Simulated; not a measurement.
Reactions of C2HAlF2, SMILES `C#[C][Al]([F])[F]`.

Isolated molecules relaxed with PBE0-D4/def2-TZVP; ΔE leaves out vibrations. CCSD(T)/CBS is the MP2 limit (def2-TZVPP, def2-QZVPP) plus CCSD(T) − MP2 in def2-TZVPP, frozen cores. This one scheme is used for every species. def2 core potentials past Kr. For Ge, Se, Sn outer-core shells are correlated without core-valence functions, which leaves a few kJ/mol of doubt a bond. Scalar relativity is left out up to krypton. Each species was taken in one conformer, which may not be the lowest.

(1) Order these by ΔE at CCSD(T)/CBS, lowest first. (An estimate is asked.)
A. `C#[C][Al]([F])[F]` + `O[SiH3]` → `[F][Al]([F])[O][SiH3]` + `C#C`
B. `C#[C][Al]([F])[F]` + `C[SiH](C)C` → `C[Si](C)(C)[Al]([F])[F]` + `C#C`
C. `C#[C][Al]([F])[F]` + `CC(C)[NH][Ge]([Cl])([Cl])[Cl]` → `CC(C)[NH][Al]([F])[F]` + `C#[C][Ge]([Cl])([Cl])[Cl]`
D. `C#[C][Al]([F])[F]` + `CCO` → `C#COCC` + `[F][AlH][F]`
E. `C#[C][Al]([F])[F]` + `[SiH3]S` → `C#CS[SiH3]` + `[F][AlH][F]`
F. `C#[C][Al]([F])[F]` + H₂Se → `[F][Al]([F])[SeH]` + `C#C`
G. `C#[C][Al]([F])[F]` + `[SiH3][O][SnH2][Cl]` → `[F][Al]([F])[O][SiH3]` + `C#[C][SnH2][Cl]`
H. `C#[C][Al]([F])[F]` + NH₃ → `[NH2][Al]([F])[F]` + `C#C`

Largest T1 diagnostic: 0.014, for `C#[C][Al]([F])[F]`.

Results:

(1) A (-22.4 kcal/mol), G (-15.7 kcal/mol), F (-13.6 kcal/mol), H (-7.4 kcal/mol), C (-2.3 kcal/mol), B (+13.8 kcal/mol), E (+23.3 kcal/mol), D (+33.7 kcal/mol).

Wall times of runs on species here: PBE0-D4/def2-TZVP vibrational analysis (17 runs), 4.5 s to 6.7 min each. They ran on 2 to 5 threads of various AMD EPYC, Arm Neoverse and Intel Xeon processors (where recorded), plus one NVIDIA H100 GPU for 3 of the runs. Some shared hosts and GPUs; development build.
